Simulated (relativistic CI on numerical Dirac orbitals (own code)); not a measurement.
**Pa5+: M4,5 absorption edge**

Computed with this model: Dirac-Coulomb-Breit CI, KLI orbitals optimised for each configuration, QED by a radiative potential, valence Slater integrals scaled by 0.8, multiplet model of core-to-valence dipole absorption; configurations [Xe] 4f14 5d10 6s2 6p6 → [Ar] 3d9 4s2 4p6 4d10 4f14 5s2 5p6 5d10 5f 6s2 6p6; 80 K; Lorentzian 1.8 eV and Gaussian 0.5 eV FWHM. Energies are those of the free ion, without screening or charge transfer. The branching ratio is the share of the lower-energy edge in the whole absorption, uncertain by about 0.02 where the edges overlap. S is read from ⟨S²⟩ = S(S + 1).

Computed curve for free ion, scaled to 100 at the maximum (points under 2 are left out and the grid is thinned):

Energy (eV), Intensity and a bar:
```
  3442.00        2.0 
  3442.50        2.3 
  3443.25        3.1 
  3443.75        3.7 #
  3444.25        4.6 #
  3445.00        6.7 #
  3445.50        9.0 ##
  3446.25       15.2 ####
  3446.75       23.2 ######
  3447.25       38.3 ###########
  3448.00       81.9 ########################
  3448.50      100.0 ##############################
  3449.00       77.8 #######################
  3449.75       35.8 ##########
  3450.25       21.9 ######
  3450.75       14.4 ####
  3451.50        8.6 ##
  3452.00        6.5 #
  3452.50        5.0 #
  3453.25        3.6 
  3453.75        3.0 
  3454.50        2.3 
  3609.00        2.1 
  3609.50        2.6 
  3610.25        3.7 #
  3610.75        4.8 #
  3611.25        6.5 #
  3612.00       11.4 ###
  3612.50       17.9 #####
  3613.00       30.2 #########
  3613.75       59.7 ##################
  3614.25       61.1 ##################
  3614.75       41.5 ############
  3615.50       18.8 #####
  3616.00       11.9 ###
  3616.75        6.7 #
  3617.25        4.9 #
  3617.75        3.8 #
  3618.50        2.6 
  3619.00        2.2
```

The ground state has S = 0.00, and the centroid lies at 3513.14 eV.
